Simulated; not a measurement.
Reaction (redistribution): `[OH][K]` + `C[Si](C)(N)S` → `[SH][K]` + `C[Si](C)(N)O`

Isolated molecules relaxed with PBE0-D4/def2-TZVP; ΔE leaves out vibrations. CCSD(T)/CBS adds triple-zeta CCSD(T) − MP2 to the extrapolated MP2 energy (def2 sets, frozen cores). Functionals use def2-TZVPP. B3LYP here is the variant with VWN-RPA as its local correlation; programs differ in this. For K outer-core shells are correlated without core-valence functions, which leaves a few kJ/mol of doubt a bond. Scalar relativity is left out up to krypton. Each species was taken in one conformer, which may not be the lowest.

| level | ΔE (kJ/mol) |
| --- | --- |
| B3LYP-D4 | -104.0 |
| B2PLYP | -108.8 |
| MP2/def2-TZVPP | -104.9 |
| HF/CBS(def2) | -142.4 |

Task: What does CCSD(T)/CBS give? (An estimate is asked.)

Result: the program gave: -102.4 kJ/mol. The listed levels differ from it by -1.6, -6.4, -2.5, -40.0 kJ/mol.

Largest T1 diagnostic among the species: 0.011.

In def2-TZVPP, CCSD(T) changes the Hartree–Fock value by +31.4 kJ/mol (the triples alone add +4.5 kJ/mol) and MP2 changes it by +39.7 kJ/mol. The D4 term adds +6.4 kJ/mol with B3LYP and +3.6 kJ/mol with PBE0; it sums over pairs of atoms, weighted by their polarisabilities, and B3LYP, whose exchange is more repulsive, gets the larger term. From PBE to PBE0 (25 % exact exchange), in def2-TZVPP and without D4, ΔE moves by −11.1 kJ/mol.

CCSD(T)/CBS has its own doubt, a few kJ/mol and more with outer-core shells, so smaller differences from it don't rank the levels.

Wall-clock times of runs on species here (3 to 14 atoms): PBE0-D4/def2-TZVPP single point (4 runs), 1.1 to 4.9 s each on 2 to 4 threads, plus one NVIDIA H100 GPU for one of the runs; PBE0-D4/def2-TZVP relaxation (4 runs), 6 s to 2.1 min each on 2 to 4 threads, plus one NVIDIA H100 GPU for one of the runs. They ran on AMD EPYC 7R13 or Arm Neoverse V1 (where recorded). Some hosts and some GPUs were shared with other jobs. The program was a development build.
